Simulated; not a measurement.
Values are calculated unless marked as measured or tabulated.
Isoelectronic series with 65 electrons, each ion in its NIST ground configuration. Code: a radial shooting solver on a logarithmic mesh with Libxc functionals. Model: scalar-relativistic Kohn-Sham, PBE, spin-unpolarised, spherical densities, finite nucleus; Fermi nuclear charge, rms radius of each element as measured or else 0.836 A^(1/3) + 0.57 fm. Total energies (hartree) and orbital eigenvalues (hartree) (* marks an orbital that is empty in some or all of the ions):

| ion | configuration | E (hartree) | 6s* | 5d* | 5p | 5s | 4f | 4d |
|---|---|---|---|---|---|---|---|---|
| Pb17+ | [Kr] 4d10 4f14 5s2 5p3 | -20775.3031 | -9.44628 | -12.00335 | -15.04773 | -17.53964 | -18.01020 | -27.96088 |
| Po19+ | [Kr] 4d10 4f14 5s2 5p3 | -22054.2845 | -11.24924 | -14.33493 | -17.69672 | -20.50099 | -21.62225 | -32.17967 |
| Rn21+ | [Kr] 4d10 4f14 5s2 5p3 | -23380.8292 | -13.19346 | -16.84128 | -20.53085 | -23.67524 | -25.50189 | -36.67303 |
| Ra23+ | [Kr] 4d10 4f14 5s2 5p3 | -24756.4792 | -15.28015 | -19.52105 | -23.54979 | -27.06546 | -29.64570 | -41.43825 |
| Th25+ | [Kr] 4d10 4f14 5s2 5p3 | -26182.1610 | -17.51063 | -22.37327 | -26.75366 | -30.67473 | -34.05107 | -46.47353 |
| U27+ | [Kr] 4d10 4f14 5s2 5p3 | -27659.2727 | -19.88675 | -25.39725 | -30.14283 | -34.50717 | -38.71588 | -51.77757 |
| Pu29+ | [Kr] 4d10 4f14 5s2 5p3 | -29189.4895 | -22.41086 | -28.59249 | -33.71790 | -38.56774 | -43.63842 | -57.34949 |
| Cm31+ | [Kr] 4d10 4f14 5s2 5p3 | -30775.0474 | -25.08593 | -31.95864 | -37.47965 | -42.86276 | -48.81720 | -63.18862 |
| Cf33+ | [Kr] 4d10 4f14 5s2 5p3 | -32416.4327 | -27.91416 | -35.49558 | -41.42916 | -47.39651 | -54.25125 | -69.29491 |
| Fm35+ | [Kr] 4d10 4f14 5s2 5p3 | -34116.0250 | -30.89913 | -39.20323 | -45.56754 | -52.17637 | -59.93954 | -75.66819 |
| No37+ | [Kr] 4d10 4f14 5s2 5p3 | -35876.3327 | -34.04488 | -43.08160 | -49.89604 | -57.21053 | -65.88118 | -82.30845 |

Cost: 11 timed runs behind this needed 0.18 to 0.19 s of wall time each (median 0.18 s), on one thread (processor not recorded).
